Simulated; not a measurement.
`NCO[SiH2][AlH2]` + `[SiH3]N[SiH3]` → `[AlH2][N]([SiH3])[SiH3]` + `NCO[SiH3]`  (cleavage of the Al–Si bond)

Program: an electronic-structure code. Geometries: PBE0-D4/def2-TZVP. ΔE: electronic, gas phase. CCSD(T)/CBS is the MP2 limit (def2-TZVPP, def2-QZVPP) plus CCSD(T) − MP2 in def2-TZVPP, frozen cores. This one scheme is used for every species. DFT in def2-TZVPP. B3LYP here is the variant with VWN-RPA as its local correlation; programs differ in this. Each species was taken in one conformer, which may not be the lowest.

`NCO[SiH2][AlH2]`:

```xyz
13

N    -0.615   -0.509   -2.480
C     0.181   -0.295   -1.327
O    -0.253    0.820   -0.555
Si    0.343    1.139    0.958
Al   -0.021   -0.698    2.571
H    -1.579   -0.688   -2.230
H    -0.593    0.297   -3.092
H     0.151   -1.201   -0.707
H     1.218   -0.127   -1.641
H    -0.349    2.384    1.396
H     1.804    1.467    0.880
H     0.393   -0.510    4.096
H    -0.679   -2.079    2.132
```

`[SiH3]N[SiH3]`:

Z-matrix (Å, degrees):
```
Si
N 1 1.726
H 1 1.490 2 112.6
H 1 1.484 2 107.4 3 119.9
H 1 1.489 2 110.9 3 -120.0
Si 2 1.726 1 128.9 3 -109.8
H 2 1.011 1 115.5 3 66.2
H 6 1.490 2 112.6 1 109.8
H 6 1.484 2 107.4 1 -10.1
H 6 1.488 2 110.9 1 -130.1
```

`[AlH2][N]([SiH3])[SiH3]`:

```xyz
12

Al   -1.199   -1.408   -0.636
N    -0.098   -0.115   -0.052
Si    1.172    0.507   -1.063
Si   -0.266    0.555    1.543
H    -2.330   -1.915    0.344
H    -0.975   -1.966   -2.097
H     2.503    0.296   -0.431
H     1.004    1.971   -1.281
H     1.137   -0.189   -2.374
H    -1.395   -0.115    2.237
H    -0.532    2.019    1.476
H     0.980    0.359    2.333
```

`NCO[SiH3]`:

```xyz
11

N     0.056    0.596   -2.040
C    -0.317    0.556   -0.674
O     0.392   -0.442    0.061
Si    0.165   -0.712    1.666
H    -0.131   -0.287   -2.497
H     1.041    0.804   -2.145
H    -1.392    0.352   -0.607
H    -0.121    1.537   -0.225
H     0.474    0.507    2.465
H     1.080   -1.814    2.045
H    -1.246   -1.098    1.951
```

Is it downhill or uphill in electronic energy at CCSD(T)/CBS, and by how much? (Estimate.)

The calculation gave: Downhill: ΔE = -120.2 kJ/mol.

What do these levels give: r2SCAN-D4, B2PLYP, B3LYP, MP2/def2-TZVPP, MP2/def2-QZVPP, CCSD/CBS(def2)? (An estimate is asked.)

The program gave: r2SCAN-D4 -116.1, B2PLYP -120.0, B3LYP -110.5, MP2/def2-TZVPP -132.2, MP2/def2-QZVPP -132.1, CCSD/CBS(def2) -118.9 kJ/mol.

Largest T1 diagnostic among the species: 0.012.

Leaving LDA and LC-ωPBE aside and taking each functional with its dispersion term where it has one, the values, not all of them listed here, spread over 22.6 kJ/mol, from ωB97M-V to PBE-D4. LDA lies −7.6 kJ/mol from PBE without D4. From PBE to PBE0 (25 % exact exchange), in def2-TZVPP and without D4, ΔE moves by −4.7 kJ/mol. At CCSD(T), def2-SVP lies −6.1 kJ/mol from the extrapolated value and def2-TZVPP −1.1 kJ/mol.

Wall-clock times of runs on species here (10 to 13 atoms): PBE-D4/def2-TZVPP single point (4 runs), 1.7 to 3.6 s each on 2 to 4 threads; PBE0-D4/def2-TZVPP single point (4 runs), 1.9 to 4.3 s each on 2 to 4 threads; r2SCAN-D4/def2-TZVPP single point (4 runs), 3 to 7 s each on 2 to 4 threads; CCSD(T)/def2-QZVPP single point, 17 s on one NVIDIA H100 GPU, with 2 threads; PBE0-D4/def2-TZVP relaxation (4 runs), 16 to 63 s each on 2 to 4 threads; PBE0-D4/def2-TZVP vibrational analysis (4 runs), 86 s to 2.8 min each on 2 to 4 threads. They ran on various Arm Neoverse and Intel Xeon processors (where recorded). Some hosts and some GPUs were shared, and the program was a development build.
